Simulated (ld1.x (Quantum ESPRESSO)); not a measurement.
**Building the PAW potential for Fe (BLYP, scalar-relativistic).**

ld1.x (Quantum ESPRESSO) 7.5 input, shortened:

```
&input
   title='Fe', zed=26., rel=1, dft='BLYP', iswitch=3,
   config='[Ar] 3d6 4s1 4p0'
 /
 &inputp
   pseudotype=3, lpaw=.true., tm=.true., lloc=-1, rcloc=1.25,
   nlcc=.true., new_core_ps=.true., rcore=0.90,
   which_augfun='BESSEL', rmatch_augfun=0.60
 /
6
4S  1  0   1.00   0.00  0.70  0.95  0.0
4S  1  0   0.00   0.25  0.70  0.95  0.0
3P  2  1   6.00   0.00  1.15  1.30  0.0
4P  3  1   0.00   0.00  1.15  1.30  0.0
3D  3  2   6.00   0.00  1.15  1.25  0.0
3D  3  2   0.00   0.35  1.15  1.25  0.0
 &test
   configts(1)='3p6 3d6 4s1 4p0'
 /
```

(1) Does the generator finish with these settings?

Results:

(1) No. ld1.x (Quantum ESPRESSO) 7.5 stopped with "run_pseudo: Errors in PS-KS equation": the pseudo-atom solver did not find the valence states with the expected number of nodes, which is the usual sign of a ghost state. The 4s radius of 0.95 bohr lies inside the outermost node of the all-electron wave at 1.00 bohr. Before that it printed "Warning: n=1, l=0 expected 0 nodes, found 1".

Timing: the calculation behind this lasted 1 s of wall time on one thread (processor not recorded).
